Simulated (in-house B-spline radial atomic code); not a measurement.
Orbital energies and mean radii along the 102-electron series, configuration [Rn] 5f14 6d2. The effective charge is n√(-2ε), a non-relativistic measure. Computed with a radial B-spline atomic code at the basis-set limit: non-relativistic Hartree-Fock, average of the configuration, point nuclei.

For ions that NIST doesn't list, the configuration is carried over from the isoelectronic series.

This level leaves out relativity, spin-orbit splitting included, which matters for heavy ions.

| ion | Z | energy of 6p (Eh) | mean radius of 6p (bohr) | energy of 5d (Eh) | mean radius of 5d (bohr) | effective charge of 6p |
| --- | --- | --- | --- | --- | --- | --- |
| Ds8+ | 110 | -5.832 | 1.2567 | -14.478 | 0.61914 | 20.492 |
| Rg9+ | 111 | -6.6281 | 1.2184 | -15.766 | 0.60781 | 21.845 |
| Cn10+ | 112 | -7.4588 | 1.1828 | -17.104 | 0.59688 | 23.174 |
| Fl12+ | 114 | -9.2216 | 1.1189 | -19.927 | 0.57611 | 25.767 |
| Mc13+ | 115 | -10.153 | 1.09 | -21.409 | 0.56624 | 27.037 |
| Lv14+ | 116 | -11.116 | 1.0629 | -22.938 | 0.55671 | 28.291 |
| Ts15+ | 117 | -12.112 | 1.0374 | -24.513 | 0.54749 | 29.53 |
| Og16+ | 118 | -13.139 | 1.0132 | -26.134 | 0.53857 | 30.757 |

**Question.** How does the screening of 6p change?

**Answer.** Z less the effective charge goes from 89.51 at Z = 110 to 87.24 at Z = 118.

Timing: 8 timed runs behind this needed 0.09 to 0.19 s of wall time each (median 0.16 s), on one thread (processor not recorded).
